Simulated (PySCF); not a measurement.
Löwdin shares of the frontier orbitals

[W(GeH3)(CO)5]-, C5H3GeO5W (charge -1 and singlet state).
Structure used (PBE0-D3(BJ)/def2-SVP), in Å, numbered top down from 1:
```
atom  x, y, z in Å
W1     0.0087   -0.0051   -0.6255
Ge2   -0.0275   -0.0064    2.0714
H3     1.3336    0.2754    2.7945
H4    -0.4851   -1.3365    2.7615
H5    -0.9709    1.0448    2.7494
C6     0.0184   -0.0026   -2.6271
O7     0.0222   -0.0030   -3.7879
C8     2.0516   -0.0042   -0.4664
O9     3.1971   -0.0032   -0.3343
C10   -2.0353   -0.0061   -0.4824
O11   -3.1822   -0.0072   -0.3592
C12    0.0096    2.0381   -0.4686
O13    0.0125    3.1841   -0.3389
C14    0.0085   -2.0488   -0.4827
O15    0.0062   -3.1953   -0.3599
```

The calculation used PySCF 2.14.0, density-fitted response routines, TDDFT PBE0/def2-SVPD, vertical, gas phase, core orbitals frozen in the response, def2 core potentials past Kr. Spin–orbit coupling is left out.

Kohn–Sham orbitals with the atoms that hold most of them (Löwdin shares over 4%, at most four atoms):

| orbital | ε (eV) | atoms |
| --- | --- | --- |
| HOMO-3 | -3.25 | Ge2 36%, W1 22%, H5 6%, H4 6% |
| HOMO-2 | -3.06 | W1 45%, C14 8%, C10 8%, C12 8% |
| HOMO-1 | -2.67 | W1 47%, C6 10%, O7 9%, C12 5% |
| HOMO | -2.67 | W1 47%, C6 10%, O7 9%, C8 5% |
| LUMO | 2.21 | C12 14%, C10 14%, C14 13%, C8 13% |
| LUMO+1 | 2.22 | C10 14%, C8 13%, C12 13%, C14 13% |
| LUMO+2 | 2.26 | Ge2 13%, C10 10%, C14 10%, C8 10% |

Within 0.005 eV of a neighbour in this list lie HOMO-1/HOMO.

Question: The HOMO–LUMO gap is 4.88 eV. Where does the response calculation put the lowest singlet, and from which orbitals?

Answer: S1 is at 3.38 eV (f = 0.0000), 1.50 eV below the gap, made of HOMO-1/HOMO→LUMO/LUMO+1 (99%). 

For S1 the Löwdin share of tungsten is 47% in HOMO and at most 14% in LUMO.

Next come S2 at 3.44 eV (f 0.0000), HOMO-1/HOMO→LUMO/LUMO+1 (97%); S3 at 3.58 eV (f 0.0000), HOMO-1/HOMO→LUMO/LUMO+1 (99%); S4 at 3.64 eV (f 0.0083), HOMO-1/HOMO→LUMO/LUMO+1 (≥96%); S5 at 3.67 eV (f 0.0006), HOMO-1/HOMO→LUMO+2 (≥73%), HOMO-2→LUMO/LUMO+1 (≥17%).

Orbitals of the list HOMO-3 to LUMO+2 that lie within 0.01 eV of each other are written together with a slash and their weights summed (≥ marks a lower bound); for degenerate orbitals outside that list single weights are arbitrary.

Löwdin shares depend on the basis, the more so with diffuse functions.

Time: 3.4 min (grids of density and orbitals included); peak memory 1.6 GiB. Hardware: Arm Neoverse V1, one thread, no GPU, shared host with 32 logical CPUs at a one-minute load of 28.
